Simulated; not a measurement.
Consider the substitution at a C–Sn bond: `O[CH2][SnH2][Cl]` + `OB[SiH3]` → `OCOB[SiH3]` + `[Cl][SnH3]`.

Isolated molecules relaxed with PBE0-D4/def2-TZVP; ΔE leaves out vibrations. CBS: MP2 limit from def2 TZ/QZ plus the TZ coupled-cluster correction, frozen cores. DFT in def2-TZVPP. B3LYP here is the variant with VWN-RPA as its local correlation; programs differ in this. Elements past krypton have def2 core potentials. For Sn outer-core shells are correlated without core-valence functions, which leaves a few kJ/mol of doubt a bond. One conformer a species, not always the lowest.

```
             level  ΔE (kJ/mol)  difference from CCSD(T)/CBS
            PBE-D4         17.2                         -6.3
         r2SCAN-D4         12.3                        -11.2
           PBE0-D4         15.5                         -8.0
           ωB97X-V         10.8                        -12.7
           ωB97M-V         13.8                         -9.7
            r2SCAN         12.9                        -10.6
              PBE0         16.9                         -6.6
             B3LYP         17.7                         -5.8
     HF/def2-TZVPP          5.3                        -18.2
    MP2/def2-TZVPP         23.4                         -0.1
SCS-MP2/def2-TZVPP         19.5                         -4.0
     HF/def2-QZVPP          6.0                        -17.5
    MP2/def2-QZVPP         28.1                          4.6
SCS-MP2/def2-QZVPP         24.0                          0.5
      HF/CBS(def2)          6.1                        -17.4
     MP2/CBS(def2)         31.2                          7.7
       CCSD(T)/CBS         23.5                            0
```

Largest T1 diagnostic among the species: 0.014.

In def2-TZVPP, CCSD(T) changes the Hartree–Fock value by +10.5 kJ/mol (the triples alone add −0.1 kJ/mol) and MP2 changes it by +18.2 kJ/mol.

CCSD(T)/CBS has its own doubt, a few kJ/mol and more with outer-core shells, so smaller differences from it don't rank the levels.

Wall-clock times of runs on species here (5 to 12 atoms): PBE-D4/def2-TZVPP single point (4 runs), 1.1 to 2.2 s each; r2SCAN-D4/def2-TZVPP single point (4 runs), 1.9 to 4.3 s each; B97M-V/def2-TZVPP single point (3 runs), 2.7 to 8.5 s each; wB97M-V/def2-TZVPP single point (4 runs), 3.6 to 11 s each; PBE0-D4/def2-TZVP relaxation (4 runs), 5.5 to 53 s each; CCSD(T)/def2-TZVPP single point (4 runs), 5.5 s to 2.4 min each. They ran on 2 to 4 threads of Arm Neoverse V1 or Arm Neoverse V2 (where recorded). Some hosts were shared, and the program was a development build.
